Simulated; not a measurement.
Results of a calculation; reference values are marked as such.
The einsteinium anion Es- inside a hard spherical wall (all orbitals vanish at R), configuration held at [Rn] 5f12 7s2 and not refilled when levels cross. Level of theory: scalar-relativistic Kohn-Sham, r2SCAN, spin-polarised, spherical densities, finite nucleus; open shells are filled with parallel spins first (spin-orbit coupling, left out, can overturn this in heavy ions); meta-GGA in the generalised Kohn-Sham scheme; Fermi nuclear charge, rms radius 5.85 fm (estimated from 0.836 A^(1/3) + 0.57 fm) (a radial shooting solver on a logarithmic mesh with Libxc functionals). Eigenvalues in eV for spin up, with the zero of energy where the potential of the charges vanishes at infinity; a dash marks a level that is unbound or too diffuse for the functional's potential to be trusted. A positive occupied level is held by the wall or, in an anion where self-interaction has pushed it up, behind a barrier. The pressure on the wall is -dE/dV.

R (bohr),E (hartree),kinetic (hartree),e(6s),e(6p),e(7s),"e(7p, empty)",e(5f),"e(6d, empty)",pressure (GPa)
12,-33798.5529,41075.551,-51.411,-17.927,0.883,-,3.353,-,0.0713
10,-33798.5393,41075.586,-50.482,-17.048,1.434,-,4.278,-,0.249
7,-33798.4512,41075.903,-48.018,-14.680,3.620,7.714,6.709,7.995,3.22
6,-33798.3505,41076.250,-46.467,-13.229,5.527,11.037,8.250,9.897,9.60
5,-33798.1120,41077.103,-43.998,-10.987,9.397,17.604,10.747,13.092,35.5
3.5,-33796.4309,41083.835,-34.529,-2.215,30.104,49.103,20.950,26.371,532
3,-33794.2153,41092.741,-26.513,6.116,51.996,78.921,30.130,38.781,1750
2.5,-33788.4127,41114.882,-11.101,24.057,99.817,139.45,47.829,64.848,6990
2,-33770.5932,41178.223,25.066,70.036,216.79,278.78,85.220,129.07,36300

Timing: 9 timed runs behind this needed 0.36 to 1.4 s of wall time each (median 0.44 s), on one thread (processor not recorded).
